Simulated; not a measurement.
Kinetic energies: the exact non-interacting value of the Kohn-Sham orbitals and orbital-free approximations, in hartree. Species: B2+ [He] 2s1; Fe3+ [Ar] 3d5; Rg [Rn] 5f14 6d10 7s1; Ce4+ [Xe]; Ir4+ [Xe] 4f14 5d5. Calculated with a radial shooting solver on a logarithmic mesh with Libxc functionals: non-relativistic Kohn-Sham, exchange-only PBE, spin-polarised, spherical densities, point nucleus. Every spin shell is full or empty, so the densities are truly spherical. Functionals are evaluated on that one density, not self-consistently.

functional          B2+     Fe3+       Rg     Ce4+     Ir4+
exact           23.3339  1260.36  40074.2  8563.34  16801.8
Thomas-Fermi     21.001   1177.8    38414   8124.5    16013
von Weizsacker   22.174   657.55    12700   3393.4   6030.6
TF + vW          43.176   1835.4    51114    11518    22043
TF + vW/9        23.465   1250.9    39825   8501.6    16683
TF + vW/5        25.436   1309.3    40954   8803.2    17219
APBEK            23.410   1261.5    40096   8568.3    16806
revAPBEK         23.605   1264.9    40142   8582.4    16830
Perdew 92        23.470   1251.0    39828   8502.3    16684
Thakkar          23.473   1255.4    39730   8505.6    16669
Pearson          22.410   1243.9    39777   8483.8    16656
LKT              36.443   1577.4    45716    10113    19514
PG1              34.723   1513.2    44458   9776.9    18916
DePristo-Kress   23.301   1259.4    39995   8549.2    16766
Ernzerhof        24.113   1256.6    39896   8523.4    16719

Cost: 5 timed runs behind this took 0.11 to 0.54 s of wall time each (median 0.31 s), on one thread (processor not recorded).
